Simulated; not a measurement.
All-electron atom: O4+ in [He] 3d2 (not the ground configuration).

All-electron calculation, Dirac Kohn-Sham, LDA (Slater exchange, Perdew-Wang correlation), spin-unpolarised, spherical densities, finite nucleus; open shells fill j = l - 1/2 first; Fermi nuclear charge, rms radius 2.6991 fm. Program: a radial shooting solver on a logarithmic mesh with Libxc functionals.

Energy parts (Ry):
total: -124.41670
kinetic: 124.25099
electron-nucleus: -265.03006
Hartree: 25.91632
exchange-correlation: -9.55395

Orbitals (lengths in bohr, moments of r in powers of bohr; <r^-3> diverges for s and p1/2):
orbital  occ.  eigenvalue (Ry)  <r^-3>     <r^4>    <r^2>  small-component weight
1s1/2       2        -48.06062       -  0.007200  0.05286                7.79e-04
3d3/2       2         -2.72180  0.4566     27.33    4.075                4.69e-05
3d5/2       0         -2.72144  0.4561     27.35    4.076                4.69e-05

The highest occupied level is 3d3/2 at -37.032 eV. The electron density at the nucleus is 304.9 e/bohr^3. The density falls to 0.001 e/bohr^3 at r = 3.39 bohr.

Cost: the run behind this needed 0.02 s of wall time on one thread (processor not recorded).
